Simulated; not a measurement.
The numbers below are computed, except where a source is named.
Species: Fr I. Configuration: [Rn] 7s1 (the NIST ground configuration). Level of theory: Dirac Kohn-Sham, PBE, spin-unpolarised, spherical densities, finite nucleus; Fermi nuclear charge, rms radius 5.6951 fm (a radial shooting solver on a logarithmic mesh with Libxc functionals).

Radial electron density D(r) = 4 pi r^2 rho(r):

| r (bohr) | D(r) (e/bohr) |
|---|---|
| 0.001829 | 37.76 |
| 0.002538 | 55.43 |
| 0.003524 | 77.54 |
| 0.004892 | 101.6 |
| 0.006791 | 121.9 |
| 0.009427 | 131.1 |
| 0.01319 | 125.6 |
| 0.01831 | 116.0 |
| 0.02542 | 124.0 |
| 0.03529 | 153.0 |
| 0.04899 | 164.9 |
| 0.068 | 140.1 |
| 0.0944 | 139.1 |
| 0.131 | 158.5 |
| 0.1819 | 114.8 |
| 0.2546 | 98.13 |
| 0.3534 | 106.7 |
| 0.4906 | 57.45 |
| 0.681 | 33.82 |
| 0.9453 | 24.08 |
| 1.312 | 11.38 |
| 1.822 | 6.355 |
| 2.529 | 3.070 |
| 3.511 | 0.9194 |
| 4.912 | 0.3018 |
| 6.819 | 0.1302 |
| 9.467 | 0.03005 |
| 13.14 | 0.002452 |

D(r) has 4 maxima, at r = 0.00973, 0.0456, 0.127, 0.318 bohr, and minima at 0.0195, 0.0804, 0.228 bohr, inside which lie 2.04, 10.93, 30.10 electrons.

Run time: the run behind this took 0.22 s of wall time on one thread (processor not recorded).
